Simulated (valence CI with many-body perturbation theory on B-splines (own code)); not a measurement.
# Fm85+: electric-dipole lines

Calculated by configuration interaction combined with many-body perturbation theory (CI+MBPT): five valence electrons over a frozen Dirac-Fock core [Ne], a basis of 11 s, 11 p, 10 d, 8 f, 5 g, 2 h functions for each j, with the one-electron correlation potential Σ1, the two-electron term Σ2, the three-electron term Σ3, Breit, model QED; selected CI, second order for the rest, scaled by the run's own slope (own B-spline code, finite nucleus).

No measured spectrum was set against this ion. As an estimate, large intervals hold to a few tenths of a per cent, small ones and those within an open d or f shell to about a per cent. Among the levels kept, up to 3500 cm⁻¹ of a level comes from second order outside the variational space, and about a tenth of that is noise between levels of different J, which matters for small intervals.

Lines 101 to 150 of 596 in falling wavelength, among levels below 4374.1 eV, chosen from the strongest by gf and those to the six lowest levels. Wavelengths and rates use the calculated energies. Electric multipoles are in the length gauge with retardation, E1 and E2 with the static RPA response of the core. Weak lines are less certain than strong ones. Lines between different terms over intervals too small for the method are left out, as are lines whose strength nearly cancels. The highest levels of a list are the least certain.

Levels are named by their leading jj configuration (3d3/2^4 stands for four electrons in 3d with j = 3/2), which in mixed levels can hold well under half, so a name can repeat and another be missing. Letters in brackets count levels of one name in rising energy.

| λ vac (nm) | Upper | Lower | A (s⁻¹) | S (a.u.) with core polarisation | S without |
| --- | --- | --- | --- | --- | --- |
| 1.852 | (3s^2 3p1/2 3p3/2 3d5/2) J=5/2 [a] | (3s^2 3p1/2 3p3/2^2) J=5/2 | 6.52e+11 | 1.23e-02 | 1.24e-02 |
| 1.847 | (3s 3p1/2^2 3p3/2 3d5/2) J=3/2 [a] | (3s^2 3p1/2 3p3/2 3d3/2) J=3/2 [a] | 4.13e+11 | 5.14e-03 | 5.18e-03 |
| 1.844 | (3s^2 3p1/2 3d3/2 3d5/2) J=7/2 [a] | (3s^2 3p1/2 3p3/2 3d3/2) J=7/2 | 3.19e+11 | 7.88e-03 | 7.95e-03 |
| 1.841 | (3s^2 3p3/2 3d3/2 3d5/2) J=3/2 [a] | (3s^2 3p3/2^2 3d3/2) J=3/2 [a] | 3.89e+11 | 4.79e-03 | 4.83e-03 |
| 1.837 | (3s 3p1/2^2 3d3/2 3d5/2) J=7/2 [a] | (3s 3p1/2^2 3p3/2 3d3/2) J=7/2 | 1.50e+11 | 3.66e-03 | 3.69e-03 |
| 1.836 | (3s^2 3p1/2 3d3/2 3d5/2) J=5/2 [c] | (3s^2 3p1/2 3p3/2 3d3/2) J=3/2 [c] | 1.41e+12 | 2.58e-02 | 2.60e-02 |
| 1.835 | (3s 3p1/2^2 3d5/2^2) J=3/2 | (3s 3p1/2^2 3p3/2 3d5/2) J=3/2 [b] | 4.37e+11 | 5.33e-03 | 5.38e-03 |
| 1.835 | (3s 3p1/2^2 3d3/2 3d5/2) J=3/2 [b] | (3s 3p1/2^2 3p3/2 3d3/2) J=1/2 [b] | 3.94e+11 | 4.81e-03 | 4.85e-03 |
| 1.835 | (3s 3p1/2^2 3d5/2^2) J=7/2 | (3s^2 3p1/2 3d3/2 3d5/2) J=5/2 [a] | 8.12e+11 | 1.98e-02 | 2.00e-02 |
| 1.834 | (3s 3p1/2 3p3/2^2 3d5/2) J=3/2 [c] | (3s 3p1/2 3p3/2^3) J=3/2 [b] | 2.81e+11 | 3.42e-03 | 3.45e-03 |
| 1.833 | (3s^2 3p3/2 3d3/2 3d5/2) J=1/2 [a] | (3s^2 3p3/2^2 3d3/2) J=1/2 | 6.38e+11 | 3.87e-03 | 3.91e-03 |
| 1.833 | (3s 3p1/2 3p3/2^2 3d5/2) J=3/2 [b] | (3s 3p1/2 3p3/2^3) J=5/2 | 7.53e+11 | 9.14e-03 | 9.23e-03 |
| 1.829 | (3s 3p1/2^2 3d5/2^2) J=9/2 | (3s 3p1/2^2 3p3/2 3d5/2) J=7/2 [a] | 1.45e+12 | 4.38e-02 | 4.42e-02 |
| 1.825 | (3s 3p1/2^2 3d5/2^2) J=3/2 | (3s 3p1/2^2 3p3/2 3d5/2) J=1/2 | 6.49e+11 | 7.79e-03 | 7.86e-03 |
| 1.824 | (3s^2 3p1/2 3p3/2 3d5/2) J=3/2 [a] | (3s^2 3p1/2 3p3/2^2) J=3/2 | 9.43e+11 | 1.13e-02 | 1.14e-02 |
| 1.823 | (3s^2 3p1/2 3d5/2^2) J=5/2 | (3s^2 3p1/2 3p3/2 3d5/2) J=7/2 [b] | 4.26e+11 | 7.64e-03 | 7.71e-03 |
| 1.822 | (3s^2 3p3/2 3d3/2 3d5/2) J=5/2 [a] | (3s^2 3p3/2^2 3d3/2) J=5/2 | 2.03e+11 | 3.64e-03 | 3.68e-03 |
| 1.820 | (3s 3p1/2 3p3/2^2 3d5/2) J=3/2 [c] | (3s 3p1/2 3p3/2^3) J=1/2 | 4.26e+11 | 5.07e-03 | 5.11e-03 |
| 1.820 | (3s^2 3p3/2 3d3/2 3d5/2) J=5/2 [b] | (3s^2 3p3/2^2 3d3/2) J=5/2 | 5.40e+11 | 9.65e-03 | 9.74e-03 |
| 1.818 | (3s^2 3p3/2 3d3/2 3d5/2) J=5/2 [c] | (3s^2 3p3/2^2 3d3/2) J=3/2 [b] | 1.84e+11 | 3.28e-03 | 3.30e-03 |
| 1.816 | (3s 3p1/2^2 3d3/2 3d5/2) J=5/2 [b] | (3s 3p1/2^2 3p3/2 3d3/2) J=3/2 [b] | 6.76e+11 | 1.20e-02 | 1.21e-02 |
| 1.811 | (3s 3p1/2^2 3d3/2 3d5/2) J=1/2 | (3s 3p1/2^2 3p3/2 3d3/2) J=1/2 [b] | 9.73e+11 | 5.71e-03 | 5.76e-03 |
| 1.810 | (3s^2 3p1/2 3p3/2 3d5/2) J=5/2 [a] | (3s^2 3p1/2 3p3/2^2) J=3/2 | 3.49e+11 | 6.12e-03 | 6.18e-03 |
| 1.809 | (3s^2 3p3/2 3d3/2 3d5/2) J=7/2 [b] | (3s^2 3p3/2^2 3d3/2) J=7/2 | 1.07e+12 | 2.51e-02 | 2.53e-02 |
| 1.809 | (3s 3p1/2 3p3/2^2 3d5/2) J=1/2 [c] | (3s 3p1/2 3p3/2^3) J=3/2 [b] | 8.74e+11 | 5.11e-03 | 5.16e-03 |
| 1.809 | (3s 3p1/2^2 3p3/2 3d5/2) J=5/2 | (3s 3p1/2^2 3p3/2^2) J=5/2 | 1.01e+12 | 1.76e-02 | 1.78e-02 |
| 1.809 | (3s^2 3p3/2 3d3/2 3d5/2) J=3/2 [b] | (3s^2 3p3/2^2 3d3/2) J=3/2 [b] | 1.14e+12 | 1.34e-02 | 1.35e-02 |
| 1.808 | (3s 3p1/2 3p3/2^2 3d5/2) J=5/2 [a] | (3s 3p1/2 3p3/2^3) J=3/2 [a] | 3.30e+11 | 5.78e-03 | 5.83e-03 |
| 1.807 | (3s^2 3p3/2 3d3/2 3d5/2) J=3/2 [a] | (3s^2 3p3/2^2 3d3/2) J=5/2 | 2.90e+11 | 3.38e-03 | 3.41e-03 |
| 1.807 | (3s^2 3p1/2 3d3/2 3d5/2) J=5/2 [a] | (3s^2 3p1/2 3p3/2 3d3/2) J=5/2 [a] | 3.12e+11 | 5.46e-03 | 5.51e-03 |
| 1.807 | (3s^2 3p1/2^2 3d5/2) J=5/2 | (3s^2 3p1/2^2 3p3/2) J=3/2 | 1.46e+12 | 2.55e-02 | 2.57e-02 |
| 1.804 | (3s 3p1/2^2 3d3/2 3d5/2) J=7/2 [b] | (3s^2 3p1/2 3d3/2^2) J=5/2 | 5.89e+11 | 1.37e-02 | 1.38e-02 |
| 1.804 | (3s 3p1/2^2 3p3/2 3d5/2) J=3/2 [b] | (3s^2 3p1/2 3p3/2 3d3/2) J=1/2 [a] | 3.23e+11 | 3.74e-03 | 3.78e-03 |
| 1.803 | (3s^2 3p1/2 3p3/2 3d5/2) J=3/2 [b] | (3s^2 3p1/2 3p3/2^2) J=1/2 | 1.44e+12 | 1.67e-02 | 1.68e-02 |
| 1.802 | (3s^2 3p1/2 3d3/2 3d5/2) J=3/2 [b] | (3s^2 3p1/2 3p3/2 3d3/2) J=3/2 [c] | 3.58e+11 | 4.14e-03 | 4.17e-03 |
| 1.801 | (3s^2 3p1/2 3d3/2 3d5/2) J=5/2 [b] | (3s^2 3p1/2 3p3/2 3d3/2) J=3/2 [b] | 1.20e+12 | 2.07e-02 | 2.09e-02 |
| 1.800 | (3s^2 3p1/2 3d3/2 3d5/2) J=7/2 [a] | (3s^2 3p1/2 3p3/2 3d3/2) J=5/2 [a] | 1.21e+12 | 2.78e-02 | 2.81e-02 |
| 1.799 | (3s^2 3p1/2 3d5/2^2) J=7/2 | (3s^2 3p1/2 3p3/2 3d5/2) J=5/2 [a] | 1.48e+11 | 3.39e-03 | 3.43e-03 |
| 1.796 | (3s 3p1/2 3p3/2^2 3d5/2) J=1/2 [c] | (3s 3p1/2 3p3/2^3) J=1/2 | 1.04e+12 | 5.93e-03 | 5.98e-03 |
| 1.795 | (3s 3p1/2^2 3d5/2^2) J=7/2 | (3s 3p1/2^2 3p3/2 3d5/2) J=7/2 [b] | 6.53e+11 | 1.49e-02 | 1.50e-02 |
| 1.795 | (3s^2 3p1/2 3d3/2 3d5/2) J=9/2 | (3s^2 3p1/2 3p3/2 3d3/2) J=7/2 | 1.52e+12 | 4.32e-02 | 4.36e-02 |
| 1.793 | (3s^2 3p1/2 3p3/2 3d5/2) J=1/2 | (3s^2 3p1/2 3p3/2^2) J=1/2 | 1.84e+12 | 1.04e-02 | 1.05e-02 |
| 1.792 | (3s 3p1/2^2 3d3/2 3d5/2) J=7/2 [a] | (3s 3p1/2^2 3p3/2 3d3/2) J=5/2 [a] | 1.16e+12 | 2.64e-02 | 2.66e-02 |
| 1.792 | (3s^2 3p1/2 3p3/2 3d5/2) J=5/2 [b] | (3s^2 3p1/2 3p3/2^2) J=5/2 | 5.30e+11 | 9.03e-03 | 9.12e-03 |
| 1.791 | (3s 3p1/2^2 3p3/2 3d5/2) J=1/2 | (3s 3p1/2^2 3p3/2^2) J=1/2 | 1.37e+12 | 7.77e-03 | 7.83e-03 |
| 1.789 | (3s^2 3p1/2 3d3/2 3d5/2) J=3/2 [a] | (3s^2 3p1/2 3p3/2 3d3/2) J=3/2 [b] | 8.08e+11 | 9.15e-03 | 9.23e-03 |
| 1.788 | (3s^2 3p3/2 3d3/2 3d5/2) J=3/2 [c] | (3s^2 3p3/2^2 3d3/2) J=3/2 [b] | 5.88e+11 | 6.63e-03 | 6.69e-03 |
| 1.788 | (3s 3p1/2^2 3d5/2^2) J=5/2 | (3s 3p1/2^2 3p3/2 3d5/2) J=3/2 [a] | 3.16e+11 | 5.35e-03 | 5.40e-03 |
| 1.786 | (3s 3p1/2^2 3d3/2 3d5/2) J=5/2 [a] | (3s 3p1/2^2 3p3/2 3d3/2) J=3/2 [a] | 1.18e+12 | 1.98e-02 | 2.00e-02 |
| 1.784 | (3s^2 3p1/2 3d3/2 3d5/2) J=3/2 [b] | (3s^2 3p1/2 3p3/2 3d3/2) J=1/2 [b] | 1.12e+12 | 1.26e-02 | 1.27e-02 |

The calculation behind this took 2.1 min (wall time) on one thread of Intel Xeon Platinum 8488C (Sapphire Rapids). The host was shared with other jobs, which can slow a run.
